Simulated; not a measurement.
Reactions of H$_{4}$InNS$_{2}$ (`[NH2][In]([SH])[SH]`).

Computed with an electronic-structure code on PBE0-D4/def2-TZVP structures; ΔE is electronic, products minus reactants. CBS: MP2 limit from def2 TZ/QZ plus the TZ coupled-cluster correction, frozen cores. This one scheme is used for every species, atoms too. DFT in def2-TZVPP. Open shells (•) are unrestricted, without spin–orbit coupling. Spin–orbit coupling would lower the free atoms: a little for S; strongly for In. def2 core potentials past Kr. For Br, In outer-core shells are correlated without core-valence functions, so the limit isn't a true one: a few kJ/mol of doubt a bond, and 10 to 20 or more in all where bonds break to atoms. Scalar relativity is left out up to krypton. Each species was taken in one conformer, which may not be the lowest.

```
                                                          reaction  ωB97X-V (kcal/mol)  B97M-V (kcal/mol)  CCSD(T)/CBS(def2) (kcal/mol)
        `[NH2][In]([SH])[SH]` + CH₃OH → `C[O][In]([SH])[SH]` + NH₃                -3.9               -6.1                          -4.1
                    `[NH2][In]([SH])[SH]` → 4 H• + In• + N• + 2 S•               551.9              550.1                         549.9
`[NH2][In]([SH])[SH]` + silanol → `[NH2][In]([SH])[O][SiH3]` + H₂S                 9.4                9.3                           9.1
          `[NH2][In]([SH])[SH]` + HBr → `[SH][In]([SH])[Br]` + NH₃               -30.8              -32.2                         -30.7
          `[NH2][In]([SH])[SH]` + HCl → `[SH][In]([SH])[Cl]` + NH₃               -26.7              -28.9                         -25.8
         `[NH2][In]([SH])[SH]` + HBr → `[NH2][In]([SH])[Br]` + H₂S               -12.3              -11.7                         -11.9
        `[NH2][In]([SH])[SH]` + NH₃ → `[NH2][In]([NH2])[SH]` + H₂S                20.1               22.1                          20.1
       `[NH2][In]([SH])[SH]` + CH₃OH → `C[O][In]([NH2])[SH]` + H₂S                15.6               15.5                          15.6
          `[NH2][In]([SH])[SH]` + H₂O → `[OH][In]([SH])[SH]` + NH₃                -5.4               -7.1                          -4.3
           `[NH2][In]([SH])[SH]` + H–F → `[F][In]([SH])[SH]` + NH₃               -14.2              -16.9                         -11.4
```

Largest T1 diagnostic: 0.015, for `C[O][In]([NH2])[SH]`.

Wall times of runs on species here (2 to 11 atoms): PBE0-D4/def2-TZVPP single point (18 runs), 0.15 to 15 s each on 2 to 4 threads; B97M-V/def2-TZVPP single point (18 runs), 0.45 to 28 s each on 2 to 4 threads; wB97X-V/def2-TZVPP single point (18 runs), 0.4 to 33 s each on 2 to 4 threads; CCSD(T)/def2-TZVPP single point (18 runs), 0.25 s to 6.9 min each on 2 to 4 threads, plus one NVIDIA H100 GPU for 2 of the runs; PBE0-D4/def2-TZVP relaxation (18 runs), 0.6 s to 4 min each on 2 to 4 threads, plus one NVIDIA H100 GPU for one of the runs; PBE0-D4/def2-TZVP vibrational analysis (17 runs), 0.8 s to 6.7 min each on 2 to 4 threads. They ran on various AMD EPYC and Arm Neoverse processors (where recorded). Some hosts and some GPUs were shared, and the program was a development build.
